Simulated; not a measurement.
Charge is removed step by step from the 5d down level of the francium ion Fr3+, starting from [Xe] 4f14 5d(up 5, down 5) 6s2 6p4. Method: scalar-relativistic Kohn-Sham, PBE, spin-polarised, spherical densities, point nucleus; open shells are filled with parallel spins first (spin-orbit coupling, left out, can overturn this in heavy ions); computed with a radial shooting solver on a logarithmic mesh with Libxc functionals.

[
 {"removed (e)": "0", "E - E(0) (eV)": "0.000", "eigenvalue (eV)": "-85.146", "E minus straight line (eV)": "0.000"},
 {"removed (e)": "0.1", "E - E(0) (eV)": "8.595", "eigenvalue (eV)": "-86.850", "E minus straight line (eV)": "-0.779"},
 {"removed (e)": "0.2", "E - E(0) (eV)": "17.361", "eigenvalue (eV)": "-88.563", "E minus straight line (eV)": "-1.386"},
 {"removed (e)": "0.3", "E - E(0) (eV)": "26.298", "eigenvalue (eV)": "-90.285", "E minus straight line (eV)": "-1.823"},
 {"removed (e)": "0.4", "E - E(0) (eV)": "35.408", "eigenvalue (eV)": "-92.015", "E minus straight line (eV)": "-2.086"},
 {"removed (e)": "0.5", "E - E(0) (eV)": "44.691", "eigenvalue (eV)": "-93.754", "E minus straight line (eV)": "-2.177"},
 {"removed (e)": "0.6", "E - E(0) (eV)": "54.148", "eigenvalue (eV)": "-95.501", "E minus straight line (eV)": "-2.093"},
 {"removed (e)": "0.7", "E - E(0) (eV)": "63.780", "eigenvalue (eV)": "-97.256", "E minus straight line (eV)": "-1.834"},
 {"removed (e)": "0.8", "E - E(0) (eV)": "73.588", "eigenvalue (eV)": "-99.019", "E minus straight line (eV)": "-1.400"},
 {"removed (e)": "0.9", "E - E(0) (eV)": "83.573", "eigenvalue (eV)": "-100.79", "E minus straight line (eV)": "-0.789"},
 {"removed (e)": "1", "E - E(0) (eV)": "93.735", "eigenvalue (eV)": "-102.57", "E minus straight line (eV)": "0.000"}
]

Removing the whole electron costs 93.735 eV by Delta-SCF, against 85.146 eV from minus the eigenvalue at the starting occupation. Slater's transition state (half an electron removed) gives 93.754 eV. Integrating minus the eigenvalue over the occupation (Janak's theorem) gives 93.788 eV. In this scalar-relativistic scheme the density is built from large components alone, so the theorem holds only approximately. The mean slope of the eigenvalue, de/dn, is 17.4 eV per electron.

Cost: 11 timed runs behind this took 0.27 to 0.34 s of wall time each (median 0.28 s), on one thread (processor not recorded).
